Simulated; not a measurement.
The numbers below are computed, except where a source is named.
Initial-state core-level shifts of the astatine ion At2+ when its valence configuration changes from [Hg] 6p3. Level of theory: non-relativistic Kohn-Sham, TPSS, spin-unpolarised, spherical densities, point nucleus; meta-GGA in the generalised Kohn-Sham scheme; relativity is left out, which matters for an element this heavy (a radial shooting solver on a logarithmic mesh with Libxc functionals). Shifts are changes of the shell-averaged eigenvalues in eV (positive: less bound); the change of the density at the nucleus, which sets a Mossbauer isomer shift, is in e/bohr^3, on a base of 4.421e+05.

| valence | 3p | 4s | 4d | 5s | density at nucleus |
|---|---|---|---|---|---|
| [Xe] 4f14 5d10 6s1.5 6p3.5 | -0.555 | -0.556 | -0.555 | -0.542 | -21.32 |
| [Xe] 4f14 5d8 6s2 6p5 | -15.667 | -15.178 | -15.179 | -12.798 | +28.14 |
| [Xe] 4f14 5d9 6s1 6p5 | -8.866 | -8.639 | -8.638 | -7.477 | -32.41 |
| [Xe] 4f12 5d10 6s2 6p5 | -58.920 | -46.542 | -46.305 | -21.016 | +98.08 |
| [Xe] 4f14 5d9.5 6s2 6p3.5 | -3.899 | -3.789 | -3.789 | -3.241 | +6.87 |
| [Xe] 4f14 5d9 6s2 6p4 | -7.809 | -7.581 | -7.582 | -6.454 | +13.85 |
| [Xe] 4f13 5d9 6s1 6p6 | -38.059 | -31.828 | -31.689 | -17.919 | +12.28 |
| [Xe] 4f14 5d10 6s1 6p4 | -1.104 | -1.106 | -1.105 | -1.078 | -42.88 |
| [Xe] 4f13 5d10 6s2 6p4 | -29.045 | -23.093 | -22.955 | -10.491 | +48.16 |

Cost: 10 timed runs behind this needed 0.14 to 0.19 s of wall time each (median 0.16 s), on one thread (processor not recorded).
